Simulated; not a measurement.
Species: Rf+. Configuration: [Rn] 5f14 6d1 7d2 (not the ground configuration). All-electron calculation, scalar-relativistic Kohn-Sham, BLYP, spin-polarised, spherical densities, finite nucleus; open shells are filled with parallel spins first (spin-orbit coupling, left out, can overturn this in heavy ions); Fermi nuclear charge, rms radius 5.95 fm (estimated from 0.836 A^(1/3) + 0.57 fm). Program: a radial shooting solver on a logarithmic mesh with Libxc functionals.

Radial electron density D(r) = 4 pi r^2 rho(r):

| r (bohr) | D(r) (e/bohr) | spin D(r) |
|---|---|---|
| 0.001328 | 58.86 | -0.0000811 |
| 0.001858 | 81.64 | -0.000109 |
| 0.0026 | 108.1 | -0.000138 |
| 0.003638 | 134.2 | -0.000163 |
| 0.005091 | 153.0 | -0.000181 |
| 0.007067 | 157.1 | -0.000205 |
| 0.00989 | 146.0 | -0.000279 |
| 0.01384 | 135.2 | -0.000423 |
| 0.01937 | 151.3 | -0.000261 |
| 0.0271 | 194.5 | 0.00191 |
| 0.03792 | 210.8 | 0.00961 |
| 0.05306 | 176.8 | 0.0235 |
| 0.07425 | 179.5 | 0.0295 |
| 0.1039 | 208.8 | 0.00690 |
| 0.1454 | 154.2 | -0.00674 |
| 0.2035 | 147.8 | 0.0372 |
| 0.2847 | 141.1 | 0.0207 |
| 0.3984 | 67.97 | 0.0202 |
| 0.5575 | 59.78 | 0.102 |
| 0.7801 | 43.10 | -0.0381 |
| 1.092 | 22.60 | 0.161 |
| 1.515 | 10.41 | 0.638 |
| 2.121 | 2.799 | 0.594 |
| 2.968 | 0.4391 | 0.244 |
| 4.153 | 0.3081 | 0.303 |
| 5.811 | 0.4753 | 0.475 |
| 8.131 | 0.1885 | 0.189 |
| 11.38 | 0.01748 | 0.0175 |
| 15.92 | 0.0002962 | 0.000296 |

D(r) has 6 maxima, at r = 0.00652, 0.0350, 0.101, 0.241, 0.553, 5.49 bohr, and minima at 0.0141, 0.0623, 0.173, 0.475, 3.60 bohr, inside which lie 1.80, 10.66, 30.29, 63.08, 101.08 electrons.

Run time: the calculation behind this took 0.55 s on one thread (processor not recorded).
